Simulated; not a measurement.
CH8AlPSi2, SMILES `[AlH2][PH][SiH]1C[SiH2]1` from Hartree–Fock to CCSD(T)

```xyz
13

Al   -1.746   -0.852    0.140
P    -1.065   -0.706   -2.221
Si    0.651   -0.576   -0.897
C     1.559    0.868   -0.179
Si    0.402    0.444    1.283
H    -1.878   -2.340    0.671
H    -2.739    0.338    0.481
H    -1.214    0.711   -2.171
H     1.320   -1.860   -0.575
H     2.628    0.737   -0.033
H     1.326    1.833   -0.625
H    -0.357    1.634    1.732
H     1.114   -0.230    2.394
```

The species carries charge 0 and has multiplicity 1. The geometry is a stationary point of PBE0-D4/def2-TZVP. It is one conformer, not always the lowest. Frozen core, restricted reference. CBS rows extrapolate triple and quadruple zeta; past MP2 they add the triple-zeta difference.

```tsv
basis	HF (Eh)	MP2 corr.	CCSD corr.	(T)	CCSD(T) total
def2-SVP	-1202.61610	-0.53249	-0.60515	-0.02310	-1203.24435
def2-TZVPP	-1203.07189	-0.66483	-0.73359	-0.03551	-1203.84099
def2-QZVPP	-1203.10779	-0.71198	–	–	–
CBS(def2)	-1203.11274	-0.74691	-0.81567	as TZ	-1203.96392
```

Wall times of runs on this molecule (13 atoms): PBE0-D4/def2-SVP single point, 1.7 s; CCSD(T)/def2-SVP single point, 5.5 s; PBE0-D4/def2-TZVP relaxation, 69 s; CCSD(T)/def2-TZVPP single point, 13 min. They ran on 4 threads of Arm Neoverse V2. The hosts were shared with other jobs. The program was a development build.
